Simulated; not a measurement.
Reaction (formal exchange of groups at the Al–O bond): `[CH3][Al]([CH3])[OH]` + `CC(F)OCCF` → `[CH3][Al]([CH3])[CH2]F` + `CC(F)OCO`

Program: an electronic-structure code. Geometries: PBE0-D4/def2-TZVP. ΔE: electronic, gas phase. CCSD(T)/CBS adds triple-zeta CCSD(T) − MP2 to the extrapolated MP2 energy (def2 sets, frozen cores). One conformer a species, not always the lowest.

```tsv
species	SCS-MP2/def2-TZVPP energy (Eh)
`[CH3][Al]([CH3])[OH]`	-397.42728
`CC(F)OCCF`	-431.44292
`[CH3][Al]([CH3])[CH2]F`	-460.57312
`CC(F)OCO`	-368.22127
```

Q: Work out ΔE.

A: ΔE = (-460.57312) + (-368.22127) − (-397.42728) − (-431.44292) = 0.07581 Eh = +47.6 kcal/mol. CCSD(T)/CBS gives +46.5 kcal/mol.

Largest T1 diagnostic among the species: 0.011.

From PBE to PBE0 (25 % exact exchange), in def2-TZVPP and without D4, ΔE moves by +1.3 kcal/mol.

Wall-clock times of runs on species here: PBE0-D4/def2-TZVP vibrational analysis (2 runs), 2.6 to 4.7 min each. They ran on 2 to 4 threads of Arm Neoverse V2 (where recorded). Some shared hosts; development build.
